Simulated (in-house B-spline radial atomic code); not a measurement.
Configurations of Ac2+, with energies counted from [Rn] 7s1. All numbers are computed (Dirac-Hartree-Fock, average of configuration; Fermi nucleus of rms radius 5.66974 fm) with an all-electron radial atomic-structure program (B-spline basis), not measured. Energies include first-order Breit, QED and recoil terms.

Occupations are held fixed; configurations that lie above the ionisation limit could autoionise.

```json
{"configuration": "[Rn] 9d1", "E - E(ref) (eV)": "13.126", "highest orbital": "9d5/2", "its <r> (bohr)": "16.87"}
{"configuration": "[Rn] 10p1", "E - E(ref) (eV)": "13.41", "highest orbital": "10p3/2", "its <r> (bohr)": "19.23"}
{"configuration": "[Rn] 11g1", "E - E(ref) (eV)": "15.583", "highest orbital": "11g7/2", "its <r> (bohr)": "57"}
{"configuration": "[Xe] 4f14 5d10 6s2 6p5 6g1 7s1", "E - E(ref) (eV)": "35.377", "highest orbital": "6g7/2", "its <r> (bohr)": "14.42"}
{"configuration": "[Xe] 4f14 5d10 6s1 6p6 7s2", "E - E(ref) (eV)": "45.318", "highest orbital": "7s1/2", "its <r> (bohr)": "3.658"}
{"configuration": "[Xe] 4f14 5d9 6s2 6p6 7s1 8g1", "E - E(ref) (eV)": "101.15", "highest orbital": "8g7/2", "its <r> (bohr)": "28.3"}
{"configuration": "[Kr] 4d10 4f14 5s2 5p5 5d10 6s2 6p6 7s1 11f1", "E - E(ref) (eV)": "210.97", "highest orbital": "11f7/2", "its <r> (bohr)": "39.46"}
```

Task: Order these further configurations by energy, lowest first.
A. [Kr] 4d10 4f14 5s2 5p5 5d10 6s2 6p6 7s2
B. [Xe] 4f14 5d9 6s2 6p6 7s1 11p1
C. [Xe] 4f14 5d10 6s2 6p5 7s1 11g1
D. [Xe] 4f14 5d10 6s2 6p5 7s2
E. [Rn] 11p1

Result: E (14.238 eV), D (21.347 eV), C (37.791 eV), B (100.66 eV), A (194.64 eV).

Task: How far above the reference does [Xe] 4f14 5d9 6s2 6p6 7s1 7f1 lie?

Result: 98.353 eV; its least bound orbital is 7f7/2 with <r> = 11.04 bohr.

Task: How far above the reference does [Xe] 4f14 5d9 6s2 6p6 6g1 7s1 lie?

Result: 99.646 eV; its least bound orbital is 6g7/2 with <r> = 14.42 bohr.

Task: How far above the reference does [Xe] 4f14 5d10 6s2 6p5 7s1 8g1 lie?

Result: 36.88 eV; its least bound orbital is 8g7/2 with <r> = 28.29 bohr.

Time and hardware: 16 timed runs behind this needed 1.7 to 7.1 s of wall time each (median 3.7 s), on one thread (processor not recorded).
